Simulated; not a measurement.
`CB(C)CO` + `NBCl` → `OCNBCl` + `CBC`  (substitution at a C–B bond)

Gas-phase electronic energies from the program, PBE0-D4/def2-TZVP geometries. CBS: MP2 limit from def2 TZ/QZ plus the TZ coupled-cluster correction, frozen cores. DFT in def2-TZVPP. B3LYP here is the variant with VWN-RPA as its local correlation; programs differ in this. Each species was taken in one conformer, which may not be the lowest.

`CB(C)CO`:

Z-matrix (Å, degrees):
```
C
B 1 1.568
H 1 1.096 2 111.1
H 1 1.099 2 109.5 3 116.0
H 1 1.091 2 114.7 3 -123.6
C 2 1.565 1 121.4 3 129.4
C 2 1.566 1 120.1 3 -51.5
H 6 1.096 2 110.8 1 51.3
H 6 1.092 2 115.2 1 175.2
H 6 1.098 2 108.7 1 -63.5
O 7 1.417 2 119.1 1 4.5
H 7 1.107 2 107.1 1 -121.6
H 7 1.100 2 108.1 1 127.1
H 11 0.959 7 108.3 2 -27.6
```

`NBCl`:

```xyz
6

N    -0.099   -0.535    0.538
B     0.163    0.509   -0.330
Cl   -0.488    0.467   -1.973
H     0.253   -0.549    1.479
H    -0.652   -1.336    0.284
H     0.822    1.444    0.002
```

`OCNBCl`:

```xyz
10

O     0.045    1.422   -1.215
C    -0.690    0.608   -0.340
N     0.121   -0.099    0.619
B     0.670   -1.370    0.502
Cl    0.360   -2.373   -0.915
H     0.449    2.136   -0.716
H    -1.198   -0.120   -0.970
H    -1.443    1.193    0.202
H     0.332    0.416    1.459
H     1.353   -1.812    1.373
```

`CBC`:

```xyz
10

C    -0.495   -1.091    0.688
B    -0.420    0.363    0.133
C     0.741    0.879   -0.768
H    -1.230   -1.611    0.053
H    -0.902   -1.154    1.701
H     0.436   -1.659    0.626
H    -1.306    1.128    0.417
H     0.420    1.582   -1.540
H     1.364    0.099   -1.211
H     1.392    1.465   -0.099
```

```json
{"level": "r2SCAN-D4", "ΔE (kJ/mol)": "54.4", "difference from CCSD(T)/CBS": "3.6"}
{"level": "PBE0-D4", "ΔE (kJ/mol)": "52.2", "difference from CCSD(T)/CBS": "1.4"}
{"level": "B3LYP-D4", "ΔE (kJ/mol)": "49.5", "difference from CCSD(T)/CBS": "-1.3"}
{"level": "ωB97X-V", "ΔE (kJ/mol)": "48.8", "difference from CCSD(T)/CBS": "-2.0"}
{"level": "ωB97M-V", "ΔE (kJ/mol)": "52.6", "difference from CCSD(T)/CBS": "1.8"}
{"level": "B2PLYP", "ΔE (kJ/mol)": "48.4", "difference from CCSD(T)/CBS": "-2.4"}
{"level": "PBE", "ΔE (kJ/mol)": "52.2", "difference from CCSD(T)/CBS": "1.4"}
{"level": "r2SCAN", "ΔE (kJ/mol)": "54.1", "difference from CCSD(T)/CBS": "3.3"}
{"level": "B3LYP", "ΔE (kJ/mol)": "48.7", "difference from CCSD(T)/CBS": "-2.1"}
{"level": "HF/def2-TZVPP", "ΔE (kJ/mol)": "40.4", "difference from CCSD(T)/CBS": "-10.4"}
{"level": "MP2/def2-TZVPP", "ΔE (kJ/mol)": "49.2", "difference from CCSD(T)/CBS": "-1.6"}
{"level": "CCSD/def2-TZVPP", "ΔE (kJ/mol)": "48.2", "difference from CCSD(T)/CBS": "-2.6"}
{"level": "SCS-MP2/def2-QZVPP", "ΔE (kJ/mol)": "47.0", "difference from CCSD(T)/CBS": "-3.8"}
{"level": "HF/CBS(def2)", "ΔE (kJ/mol)": "40.4", "difference from CCSD(T)/CBS": "-10.4"}
{"level": "MP2/CBS(def2)", "ΔE (kJ/mol)": "51.7", "difference from CCSD(T)/CBS": "0.9"}
{"level": "CCSD/CBS(def2)", "ΔE (kJ/mol)": "50.7", "difference from CCSD(T)/CBS": "-0.1"}
{"level": "CCSD(T)/CBS", "ΔE (kJ/mol)": "50.8", "difference from CCSD(T)/CBS": "0"}
```

Largest T1 diagnostic among the species: 0.011.

In def2-TZVPP, CCSD(T) changes the Hartree–Fock value by +7.9 kJ/mol (the triples alone add +0.1 kJ/mol) and MP2 changes it by +8.8 kJ/mol.

CCSD(T)/CBS has its own doubt, a few kJ/mol and more with outer-core shells, so smaller differences from it don't rank the levels.

Wall times of runs on species here (6 to 14 atoms): PBE0-D4/def2-TZVPP single point (4 runs), 2.1 to 4.8 s each on 2 to 4 threads; r2SCAN-D4/def2-TZVPP single point (4 runs), 3.7 to 8 s each on 2 to 4 threads; wB97X-V/def2-TZVPP single point (4 runs), 6 to 13 s each on 2 to 4 threads; wB97M-V/def2-TZVPP single point (4 runs), 8.5 to 20 s each on 2 to 4 threads; PBE0-D4/def2-TZVP relaxation (4 runs), 18 s to 1.7 min each on 2 to 4 threads; PBE0-D4/def2-TZVP vibrational analysis (2 runs), 80 to 88 s each on 2 threads. They ran on Arm Neoverse N1 or Arm Neoverse V2 (where recorded). Some hosts were shared with other jobs. The program was a development build.
